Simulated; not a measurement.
Values are calculated unless marked as measured or tabulated.
Species: Bk XXXVII. Configuration: [Kr] 4d10 4f14 5s1. Code: a radial shooting solver on a logarithmic mesh with Libxc functionals. Model: Dirac Kohn-Sham, LB94 model potential, spin-unpolarised, spherical densities, finite nucleus; Fermi nuclear charge, rms radius 5.82 fm (estimated from 0.836 A^(1/3) + 0.57 fm).

Radial electron density D(r) = 4 pi r^2 rho(r):

r (bohr),D(r) (e/bohr)
0.00186,62.97
0.002422,82.09
0.003129,102.8
0.004042,123.8
0.005221,141.9
0.006744,153.2
0.008711,154.7
0.01125,147.0
0.01454,136.9
0.01878,136.3
0.02426,153.0
0.03158,179.4
0.0408,188.8
0.0527,170.2
0.06808,152.5
0.08794,168.0
0.1136,184.0
0.1467,151.6
0.1895,116.3
0.2448,126.3
0.3163,119.7
0.4086,67.30
0.532,20.86
0.6872,4.038
0.8877,0.4184
1.147,0.01543
1.481,0.0001254

D(r) has 4 maxima, at r = 0.00791, 0.0389, 0.111, 0.272 bohr, and minima at 0.0168, 0.0692, 0.199 bohr, inside which lie 2.11, 10.87, 30.74 electrons.

Run time: the run behind this took 0.17 s of wall time on one thread (processor not recorded).
